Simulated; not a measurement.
Al II, configuration [Ne] 3s2. Method: scalar-relativistic Kohn-Sham, RPBE, spin-polarised, spherical densities, point nucleus; computed with a radial shooting solver on a logarithmic mesh with Libxc functionals.

Local quantities along the radius. ELF = 1/(1 + alpha^2) is the electron localisation function; alpha = (tau - tau_W)/tau_unif compares the Pauli kinetic energy density with that of the uniform gas (summed over spins). tau is taken from the large components.

r (bohr)	ELF	alpha
0.004377	1.000	0.007932
0.005608	1.000	0.008212
0.007187	1.000	0.008626
0.00921	1.000	0.009222
0.0118	1.000	0.01007
0.01524	1.000	0.01136
0.01954	1.000	0.01322
0.02503	1.000	0.01608
0.03208	1.000	0.02072
0.04111	0.999	0.02870
0.0531	0.998	0.04431
0.06805	0.994	0.07599
0.0872	0.978	0.1499
0.1117	0.895	0.3420
0.1432	0.582	0.8473
0.185	0.240	1.781
0.237	0.218	1.893
0.3038	0.473	1.056
0.3893	0.756	0.5680
0.5028	0.858	0.4070
0.6444	0.860	0.4038
0.8257	0.749	0.5796
1.058	0.327	1.435
1.356	0.077	3.470
1.752	0.299	1.530
2.245	0.950	0.2297
2.876	0.999	0.03164
3.686	1.000	0.004453
4.723	1.000	0.0005214
6.101	1.000	0.00004595
7.819	1.000	3.114e-06

On this mesh the ELF has minima near r = 0.21, 1.4 bohr, which separate the shells, and maxima near 0.57 (0.87).

Time and hardware: the run behind this took 0.17 s on one thread of Arm Neoverse N1. The host was shared, so the time is rough.
